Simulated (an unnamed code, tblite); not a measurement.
Species of one formula, C4H16F2FeN4 (quintet), each relaxed with r2SCAN-D4/def2-SVP in the unnamed code.

The xTB rows come from tblite. Correlated methods freeze 15 core orbitals; core or outer-core shells of Fe are correlated, in sets that lack core-valence functions. Single mean-field runs in def2-TZVP are fitted with def2-universal-jkfit.

Run but left out: HF/STO-3G (A: ⟨S²⟩ 6.98, where a pure state has 6.00).

Other spin states weren't relaxed.

A: cis-FeF2(en)2 (C₄H₁₆F₂FeN₄)

B: trans-FeF2(en)2 (C4H16F2FeN4)

**Question.** Estimate their order by electronic energy at RPA@PBE/def2-TZVP, counted from the lowest.

**Answer.** B (0.0) < A (7.5), in kcal/mol.

**Question.** Do the other levels pick the same lowest one?

**Answer.** Not GFN2-xTB. Energies above each level's lowest (kcal/mol):

```
              level    A    B
           GFN1-xTB  1.7  0.0
           GFN2-xTB  0.0  5.9
       HF/def2-TZVP  8.9  0.0
    PBE-D4/def2-SVP  8.7  0.0
   PBE-D4/def2-TZVP  8.9  0.0
  BLYP-D4/def2-TZVP  8.4  0.0
r2SCAN-D4/def2-TZVP  9.0  0.0
   PBE0-D4/def2-SVP  9.0  0.0
  PBE0-D4/def2-TZVP  9.3  0.0
  RPA@PBE/def2-TZVP  7.5  0.0
      MP2/def2-TZVP  8.6  0.0
```
Point groups (tolerance 0.1 Å): A not assigned, B D2. A and B have the same bonds, so they are conformers or stereoisomers.
